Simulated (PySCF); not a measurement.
Two structures of CH6ClNSi, singlet, reached by relaxing down either side of one saddle point (PBE0-D4/def2-TZVP). Energies are electronic, without zero-point energy. PySCF 2.14 with density fitting (its default auxiliary sets; JK sets also for MP2 and CCSD(T)); basis: def2-TZVPP and def2-QZVPP; cores frozen in the correlated methods. Extrapolation: Hartree–Fock as exp(−7.88 √X), correlation as X^−2.97. First:

```xyz
10
angstrom
Si -0.8464 1.0732 -0.1569
N 0.4148 0.0016 -0.5336
C 0.6799 -1.2212 0.1985
H -2.0968 0.2996 0.0085
H -0.9143 2.0962 -1.2231
Cl -0.6110 2.1009 1.6303
H 1.2264 0.3794 -0.9976
H 1.3643 -1.0778 1.0425
H -0.2571 -1.6159 0.5985
H 1.0991 -1.9854 -0.4612
```

Second:

```
atom    x (Å)    y (Å)    z (Å)
 Si1  -0.8523   1.5421   0.4337
  N2  -0.0949  -0.0545  -0.5273
  C3   0.0786  -1.2340   0.3327
  H4  -0.7025  -0.2674  -1.3139
  H5  -0.6681   2.3080  -0.8773
 Cl6   1.1098   1.9993   1.2172
  H7   0.8002   0.2441  -0.9065
  H8   0.7517  -0.9652   1.1453
  H9  -0.8888  -1.5001   0.7570
 H10   0.4893  -2.0802  -0.2204
```

**Question.** Which bonds change from the first to the second?

**Answer.** CH₆ClNSi ([CH3][NH][SiH2][Cl]) → CH₅N ([CH3][NH2]) + SiHCl ([SiH][Cl]) (still joined by a long Si–N bond); bonds formed: N2–H4; bonds broken: Si1–H4; bonds weakened to dative contacts: Si1–N2.

**Question.** Give the saddle point's structure and its height above each. (An estimate is asked for; the value comes from the calculation.)

**Answer.** By the calculation: 299.7 kJ/mol above the first and 169.8 kJ/mol above the second (CCSD(T) at an estimated basis limit (MP2 extrapolated from triple and quadruple zeta, plus CCSD(T) − MP2 in triple zeta)).
```json
{"atom": "Si1", "x (Å)": "-0.9024", "y (Å)": "1.3214", "z (Å)": "0.0807"}
{"atom": "N2", "x (Å)": "0.1254", "y (Å)": "-0.0509", "z (Å)": "-0.6062"}
{"atom": "C3", "x (Å)": "0.4092", "y (Å)": "-1.2018", "z (Å)": "0.2326"}
{"atom": "H4", "x (Å)": "-1.2572", "y (Å)": "-0.0491", "z (Å)": "-0.6975"}
{"atom": "H5", "x (Å)": "-0.5653", "y (Å)": "2.3797", "z (Å)": "-0.9200"}
{"atom": "Cl6", "x (Å)": "-0.0262", "y (Å)": "2.0018", "z (Å)": "1.8526"}
{"atom": "H7", "x (Å)": "0.8147", "y (Å)": "0.0968", "z (Å)": "-1.3370"}
{"atom": "H8", "x (Å)": "1.2754", "y (Å)": "-1.0255", "z (Å)": "0.8752"}
{"atom": "H9", "x (Å)": "-0.4538", "y (Å)": "-1.3732", "z (Å)": "0.8854"}
{"atom": "H10", "x (Å)": "0.5803", "y (Å)": "-2.0993", "z (Å)": "-0.3658"}
```

No T1 diagnostic of these runs exceeds 0.013. The restricted Hartree–Fock reference is unstable towards an unrestricted one at one or more of these structures.

Losses and insertions of silylenes and their heavier kin drive the gas-phase chemistry of silicon and germanium vapour deposition.

Labels in which every atom is bracketed show which atoms are joined, not bond orders.

For scale, one of the runs: CCSD(T)/def2-TZVPP, 230 basis functions, launched by `OMP_NUM_THREADS=4 python run.py`. Hardware: 4 CPU threads of an Intel Xeon, shared host. Wall time 15 min; peak host memory 3.9 GiB.
